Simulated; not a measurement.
Task: Excited configurations of Pu III: one electron is placed in a higher orbital outside [Rn] 5f5. The ground configuration is [Rn] 5f6. Calculated with a radial shooting solver on a logarithmic mesh with Libxc functionals: scalar-relativistic Kohn-Sham, BLYP, spin-polarised, spherical densities, finite nucleus; open shells are filled with parallel spins first (spin-orbit coupling, left out, can overturn this in heavy ions); Fermi nuclear charge, rms radius 5.8948 fm. Excitation = E - E(ground); binding = E(ion) - E, where the ion is the core of charge +3; n* = 3/sqrt(2 binding) in atomic units, and the quantum defect is n - n*.

| outer orbital | excitation (eV) | binding (eV) | n* | quantum defect | eigenvalue (eV) | <r> (bohr) |
|---|---|---|---|---|---|---|
| 6d | 3.609 | 18.941 | 2.543 | 3.457 | -14.857 | 2.644 |
| 6f | 14.690 | 7.860 | 3.947 | 2.053 | -6.205 | 5.779 |
| 7p | 8.200 | 14.350 | 2.921 | 4.079 | -11.975 | 4.198 |
| 7d | 13.409 | 9.140 | 3.660 | 3.340 | -7.664 | 6.018 |
| 7f | 17.232 | 5.317 | 4.799 | 2.201 | -4.373 | 9.872 |

Estimate the row for 7s.

Result: excitation (eV) 2.770; binding (eV) 19.780; n* 2.488; quantum defect 4.512; eigenvalue (eV) -16.637; <r> (bohr) 3.335. The Delta-SCF ionisation energy is 22.549 eV (NIST Atomic Spectra Database: 21.1 eV, semi-empirical). Self-interaction in the functional shifts the binding energies and quantum defects, so they are the method's values and not measured ones. Open shells are spherical and high-spin; term and fine-structure splittings are not resolved. Spin-orbit splitting is averaged out at the scalar-relativistic level.

Run times: 8 timed runs behind this took 0.49 to 0.7 s of wall time each (median 0.52 s), on one thread (processor not recorded).
